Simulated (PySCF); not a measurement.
# Structure revision by computed shifts

A compound C5H6N2O gives the data below (simulated from a calculation) and was assigned the structure `NCC#C/C=N\C=O`.

¹³C{¹H} NMR (computed): δ 174.9 (C), 157.2 (CH), 11.2 (CH2, 2C), 10.8 (CH).

¹H NMR (400 MHz, computed): δ 8.08 (s, 1H), 2.56 (m, 1H), 1.15 (m, 2H), 1.04 (m, 2H).

How the numbers were obtained: shieldings: GIAO PBE0/pcSseg-1, GFN2-xTB geometry, in PySCF (isolated molecule, one computed conformer, rapidly exchanging positions averaged, non-relativistic Hamiltonian).

δ = σ(ref) − σ, references computed at the same level: TMS for ¹H and ¹³C.

(1) Compare with the shifts computed for the proposed structure, pairing carbons in order of shift.

(2) Which isomer fits?

Answers

(1) Mapped SMILES: `[NH2:1][CH2:2][C:3]#[C:4]/[CH:5]=[N:6]\[CH:7]=[O:8]`. Each H is labelled by its parent atom.

```
atom  computed for proposal  given list  difference
  C7                  168.7       174.9        -6.2
  C5                  138.9       157.2       -18.3
  C3                  111.7        11.2      +100.5
  C4                   84.5        11.2       +73.3
  C2                   36.0        10.8       +25.2
```

The rms difference is 57.4 ppm and the largest +100.5 ppm at C3 (alkyne carbon). The proposal also would give 5 carbon signals, not 4. The carbon types in order of shift don't match either: CH, CH, C, C, CH2 for the proposal against C, CH, CH2, CH2, CH in the data. The proposal doesn't fit.

(2) `c1nnc(C2CC2)o1`.

1. Carbon types of the structure: 1 × C, 2 × CH, 2 × CH2, which accounts for all hydrogens.
2. δC 174.9: substituted aromatic carbon next to the ring oxygen.
3. δC 157.2: aromatic CH between two ring heteroatoms.
4. δC 11.2, 10.8: three-membered-ring carbon; carbons of three-membered rings are unusually shielded.
5. δH 8.08: hydrogen on an aromatic CH between two ring heteroatoms; it sits in the deshielding region of the aromatic ring current.

The data come from this structure; uniqueness wasn't tested.

Shifts are as computed. Against solution values, carbons near 30 ppm lie about +3 ppm off and those near 130 ppm about +5 ppm. Of 1211 compounds with measured shifts, 218 miss one by over three times the rms of a fit or turn the order of signals round; such compounds aren't used in these exercises. Multiplicities follow the n + 1 count of equivalent neighbours, as no J values were calculated; m marks all less simple cases, F and P coupling included.

Timing: of two timed runs behind this (PBE0/pcSseg-1 NMR shielding; inputs of 14 atoms), the shorter took 14 s of wall time and the longer 21 s, on one thread of Arm Neoverse V1 (where recorded). Some hosts were shared with other jobs.
